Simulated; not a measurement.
Es95+, 4 electrons, occupied as [He] 2s2.

Calculated with a radial shooting solver on a logarithmic mesh with Libxc functionals: scalar-relativistic Kohn-Sham, PBE, spin-unpolarised, spherical densities, point nucleus.

Energy parts (hartree):
| part | energy |
|---|---|
| total | -14406.2303 |
| kinetic | 20452.9403 |
| electron-nucleus | -35054.1320 |
| Hartree | 302.0244 |
| exchange-correlation | -107.0630 |

Orbitals (lengths in bohr, moments of r in powers of bohr; <r^-3> diverges for s and p1/2):
[
 {"orbital": "1s", "occ.": "2", "eigenvalue (hartree)": "-5634.722", "<r>": "0.01212", "<r^4>": "1.277e-07", "<r^-3>": "-", "<r^2>": "0.0002087"},
 {"orbital": "2s", "occ.": "2", "eigenvalue (hartree)": "-1431.713", "<r>": "0.04943", "<r^4>": "0.00001477", "<r^-3>": "-", "<r^2>": "0.002911"}
]

The highest occupied level is 2s at -38959 eV. Summed over all electrons, <r^2> = 0.006240 bohr^2, which gives a Langevin (diamagnetic) susceptibility term of -0.00494 x 10^-6 cm^3/mol. For comparison, the ionisation energy in NIST's Atomic Spectra Database is 38900 eV (theoretical). In exact Kohn-Sham theory the highest level is minus the ionisation energy, but local and semilocal functionals leave it too shallow, through self-interaction and a potential that decays too fast; potentials with the right tail come closer.

Beside tabulated values, note that scalar-relativistic runs lack spin-orbit coupling.

Time and hardware: the calculation behind this needed 0.03 s on one thread (processor not recorded).
